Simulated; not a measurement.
Bk+, configuration [Rn] 5f9 7s1 (the NIST ground configuration). All-electron calculation, scalar-relativistic Kohn-Sham, PBE, spin-polarised, spherical densities, point nucleus; open shells are filled with parallel spins first (spin-orbit coupling, left out, can overturn this in heavy ions); hard spherical wall at 3.5 bohr. Program: a radial shooting solver on a logarithmic mesh with Libxc functionals.

Radial electron density D(r) = 4 pi r^2 rho(r):

```
   r/bohr * D(r) (the largest magnitude, 194, reaches the edge; | marks zero)
 0.000787 |     *
 0.001041 |        *
 0.001378 |           *
 0.001823 |                *
 0.002412 |                     *
 0.003192 |                           *
 0.004223 |                                 *
 0.005587 |                                     *
 0.007393 |                                        *
 0.009782 |                                      *
  0.01294 |                                   *
  0.01712 |                                  *
  0.02266 |                                        *
  0.02998 |                                                 *
  0.03967 |                                                      *
  0.05248 |                                                *
  0.06944 |                                           *
  0.09188 |                                                 *
   0.1216 |                                                   *
   0.1609 |                                     *
   0.2128 |                                  *
   0.2816 |                                      *
   0.3726 |                         *
    0.493 |             *
   0.6523 |            *
   0.8631 |        *
    1.142 |    *
    1.511 |  *
    1.999 | *
    2.645 |*
```

D(r) has 4 maxima, at r = 0.00763, 0.0390, 0.110, 0.268 bohr, and minima at 0.0158, 0.0689, 0.193 bohr, inside which lie 1.82, 10.73, 30.27 electrons.

The calculation behind this took 0.37 s of wall time on one thread (processor not recorded).
